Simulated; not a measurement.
Values are calculated unless marked as measured or tabulated.
All-electron atom: Ds in [Rn] 5f14 6d5 7s1 7p4 (a chosen configuration; the ground configuration is not known). Code: a radial shooting solver on a logarithmic mesh with Libxc functionals. Model: scalar-relativistic Kohn-Sham, PBE, spin-unpolarised, spherical densities, finite nucleus; Fermi nuclear charge, rms radius 6.05 fm (estimated from 0.836 A^(1/3) + 0.57 fm).

Unscreened Slater integrals over Kohn-Sham orbitals (hartree).

integral      value
F0(7p,7p)   0.26344
F2(7p,7p)   0.14252
F0(7p,7s)   0.30447
G1(7p,7s)   0.15150
F0(7p,6d)   0.32223
F2(7p,6d)   0.11200
G1(7p,6d)  0.052770
G3(7p,6d)  0.041789
F0(7p,6p)   0.33407
F2(7p,6p)  0.078452
G0(7p,6p)  0.012035
G2(7p,6p)  0.016908
F0(7s,7s)   0.38682
F0(7s,6d)   0.43556
G2(7s,6d)   0.14935
F0(7s,6p)   0.46733
G1(7s,6p)  0.054894
F0(6d,6d)   0.53266
F2(6d,6d)   0.28506
F4(6d,6d)   0.19171
F0(6d,6p)   0.60844
F2(6d,6p)   0.30122
G1(6d,6p)   0.33835
G3(6d,6p)   0.21396
F0(6p,6p)   0.74361
F2(6p,6p)   0.40870

Derived for the open shells (J is the average intra-shell exchange parameter used in DFT+U). 6d: Racah B = F2/49 - 5 F4/441 = 0.003644 hartree, C = 35 F4/441 = 0.01521 hartree, C/B = 4.18, F4/F2 = 0.673, J = (F2 + F4)/14 = 0.03405 hartree. 7p: J = F2/5 = 0.02850 hartree.

Time and hardware: the calculation behind this took 0.2 s of wall time on one thread (processor not recorded).
